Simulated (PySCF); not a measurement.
methylammonium (CH6N), SMILES C[NH3+], charge +1. Heavy atoms are numbered as in [CH3:1][NH3+:2]. Hydrogens are named by the atom that carries them.

Geometry: ωB97X-D3(BJ)/def2-TZVP.

These are PBE/def2-TZVPD in PySCF values and carry that method's errors.

Mulliken values depend strongly on the basis, most of all with diffuse functions as here. ESP charges are fitted to the potential on shells at 1.4 to 2.0 van der Waals radii. Atomic charges (e), one atom of each kind:

```
atom      Mulliken    IAO  ESP fit  meta-Löwdin
--------  --------  -----  -------  -----------
C1 (CH3)     -0.60  -0.34        …        -0.26
N2 (NH3)     -0.23  -0.33        …        -0.20
H on C1       0.29   0.21        …         0.17
H on N2       0.32   0.35        …         0.31
```

**Question.** Fill in the missing entries. (Estimate from the structure and the level; the computed values follow.)

**Answer.** 
- C1 (CH3), ESP fit: -0.04
- N2 (NH3), ESP fit: -0.41
- H on C1, ESP fit: 0.13
- H on N2, ESP fit: 0.35
